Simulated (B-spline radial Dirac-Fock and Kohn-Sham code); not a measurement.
Ionisation of each subshell: Pa¹³⁺

System: the Pa¹³⁺ ion in the configuration [Xe] 4f14 5d10; nuclear rms radius 5.6995 fm (A = 231).

Method: ΔSCF Dirac-Fock with Breit, self-energy and vacuum polarisation, finite nucleus, configuration average. Computed with an atomic code on a B-spline grid. No correlation. Energies are counted from the vacuum level.

All terms are in eV, carry their sign (relaxation lowers the binding energy) and add up to the binding energy; ⟨r⟩ is the mean radius of the orbital in the initial state.

| subshell | −ε (Koopmans) | relaxation | Gaunt | retardation | self-energy | vacuum polarisation | binding energy | ⟨r⟩ (bohr) |
| --- | --- | --- | --- | --- | --- | --- | --- | --- |
| K (1s) | 113615.8 | -97.20 | -510.99 | 49.23 | -326.53 | 80.29 | 112810.6 | 0.014 |
| L1 (2s) | 21482.1 | -55.82 | -61.70 | 4.76 | -52.96 | 12.52 | 21328.9 | 0.057 |
| L2 (2p1/2) | 20686.9 | -61.54 | -104.33 | 10.10 | -4.34 | 1.40 | 20528.2 | 0.047 |
| L3 (2p3/2) | 17057.0 | -55.70 | -66.55 | 15.74 | -4.83 | -0.37 | 16945.3 | 0.057 |
| M1 (3s) | 5635.5 | -29.01 | -12.13 | 0.92 | -12.46 | 2.92 | 5585.7 | 0.149 |
| M2 (3p1/2) | 5275.2 | -30.56 | -20.59 | 1.64 | -1.34 | 0.36 | 5224.7 | 0.141 |
| M3 (3p3/2) | 4432.5 | -27.37 | -12.67 | 3.16 | -1.28 | -0.11 | 4394.2 | 0.159 |
| M4 (3d3/2) | 3862.9 | -30.99 | -9.20 | 0.89 | 0.79 | -0.13 | 3824.2 | 0.137 |
| M5 (3d5/2) | 3692.2 | -29.93 | -6.44 | 0.98 | 0.35 | -0.12 | 3657.1 | 0.142 |
| N1 (4s) | 1618.5 | -10.54 | -2.78 | 0.21 | -3.31 | 0.78 | 1602.9 | 0.325 |
| N2 (4p1/2) | 1455.8 | -10.68 | -4.80 | 0.37 | -0.30 | 0.09 | 1440.5 | 0.324 |
| N3 (4p3/2) | 1234.2 | -9.07 | -2.67 | 0.76 | -0.29 | -0.04 | 1222.9 | 0.359 |
| N4 (4d3/2) | 973.3 | -9.30 | -1.51 | 0.13 | 0.22 | -0.04 | 962.8 | 0.356 |
| N5 (4d5/2) | 932.1 | -8.82 | -0.86 | 0.15 | 0.12 | -0.03 | 922.7 | 0.367 |
| N6 (4f5/2) | 588.0 | -9.55 | 0.07 | -0.08 | 0.19 | -0.03 | 578.6 | 0.358 |
| N7 (4f7/2) | 577.5 | -9.30 | 0.36 | -0.08 | 0.15 | -0.03 | 568.6 | 0.363 |
| O1 (5s) | 520.2 | -2.01 | -0.64 | 0.05 | -0.82 | 0.19 | 517.0 | 0.684 |
| O2 (5p1/2) | 455.0 | -1.87 | -1.05 | 0.08 | -0.06 | 0.02 | 452.1 | 0.710 |
| O3 (5p3/2) | 402.3 | -1.44 | -0.55 | 0.17 | -0.06 | -0.01 | 400.5 | 0.778 |
| O4 (5d3/2) | 301.3 | -1.19 | -0.22 | 0.02 | 0.05 | -0.01 | 299.9 | 0.855 |
| O5 (5d5/2) | 293.0 | -1.07 | -0.10 | 0.02 | 0.03 | -0.01 | 291.9 | 0.878 |

For the deepest level, K (1s), the Breit terms make up -0.409 % of the binding energy, QED -0.218 % and orbital relaxation -0.086 %.

Going to the tabulated ground configuration of the next ion removes an electron from O5 (5d5/2), computed at 291.9 eV. NIST lists 292 ± 3 eV as the ionisation energy of this species (theoretical), +0.11 eV from the computed value, within the stated uncertainty.
